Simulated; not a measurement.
Calculated with an electronic-structure code (gas phase, PBE0-D4/def2-TZVP geometries, no zero-point term in ΔE). CBS: MP2 limit from def2 TZ/QZ plus the TZ coupled-cluster correction, frozen cores. Functionals use def2-TZVPP. For Ge outer-core shells are correlated without core-valence functions, which leaves a few kJ/mol of doubt a bond. Scalar relativity is left out up to krypton. Each species was taken in one conformer, which may not be the lowest.

Consider the redistribution: `BOC(=C)N` + `FB[CH2][GeH3]` → `BCBF` + `C=C(N)[O][GeH3]`.

`BOC(=C)N`:

Cartesian coordinates in Å:
```
B 1.665 -0.930 -0.449
O 0.351 -0.744 -0.683
C -0.512 0.084 -0.019
C -1.742 0.224 -0.510
N -0.032 0.629 1.154
H 2.212 -1.721 -1.157
H 2.261 -0.329 0.401
H -2.458 0.881 -0.036
H -2.040 -0.342 -1.379
H 0.933 0.919 1.130
H -0.638 1.329 1.548
```

`FB[CH2][GeH3]`:

Z-matrix (Å, degrees):
```
C
B 1 1.539
Ge 1 1.979 2 108.7
H 1 1.092 2 112.6 3 115.9
H 1 1.092 2 113.6 3 -117.9
F 2 1.330 1 119.9 3 92.8
H 2 1.201 1 123.7 3 -84.4
H 3 1.536 1 110.0 2 -61.7
H 3 1.537 1 110.2 2 58.8
H 3 1.537 1 108.5 2 178.4
```

`BCBF`:

Z-matrix (Å, degrees):
```
C
B 1 1.558
B 1 1.549 2 109.3
H 1 1.091 2 112.0 3 128.2
H 1 1.102 2 102.7 3 -112.0
F 2 1.325 1 119.9 3 -111.3
H 2 1.199 1 123.3 3 68.3
H 3 1.198 1 120.0 2 -64.3
H 3 1.196 1 121.3 2 114.2
```

`C=C(N)[O][GeH3]`:

Cartesian coordinates in Å:
```
C 0.113 -1.936 0.567
C 0.324 -0.698 0.116
N 0.567 -0.356 -1.216
O 0.270 0.375 0.930
Ge -0.660 1.824 0.387
H -0.203 -2.092 1.588
H 0.262 -2.793 -0.075
H 1.385 0.229 -1.330
H 0.604 -1.153 -1.833
H 0.167 2.631 -0.627
H -0.829 2.606 1.694
H -1.999 1.362 -0.201
```

| level | ΔE (kcal/mol) |
| --- | --- |
| PBE-D4 | 21.6 |
| PBE0-D4 | 21.1 |
| B2PLYP | 20.9 |
| r2SCAN | 20.7 |
| MP2/def2-TZVPP | 20.4 |
| SCS-MP2/def2-TZVPP | 19.7 |
| HF/def2-QZVPP | 18.2 |
| CCSD/CBS(def2) | 20.8 |

**Question.** What does CCSD(T)/CBS give? (Best estimate.)

**Answer.** The program gave: +21.1 kcal/mol. The listed levels differ from it by 0.5, 0.0, -0.2, -0.4, -0.7, -1.4, -2.9, -0.3 kcal/mol.

Largest T1 diagnostic among the species: 0.014.

In def2-TZVPP, CCSD(T) changes the Hartree–Fock value by +2.3 kcal/mol (the triples alone add +0.3 kcal/mol) and MP2 changes it by +2.1 kcal/mol.

CCSD(T)/CBS has its own doubt, a few kJ/mol and more with outer-core shells, so smaller differences from it don't rank the levels.

Wall times of runs on species here (9 to 12 atoms): PBE-D4/def2-TZVPP single point (4 runs), 2 to 3.3 s each; PBE0-D4/def2-TZVPP single point (4 runs), 2 to 4.2 s each; MP2/def2-QZVPP single point (4 runs), 15 to 39 s each; PBE0-D4/def2-TZVP relaxation (4 runs), 19 to 51 s each; CCSD(T)/def2-TZVPP single point (4 runs), 56 s to 7.1 min each; PBE0-D4/def2-TZVP vibrational analysis (2 runs), 83 s to 2.4 min each. They ran on 2 to 4 threads of various AMD EPYC and Arm Neoverse processors. The hosts were shared, and the program was a development build.
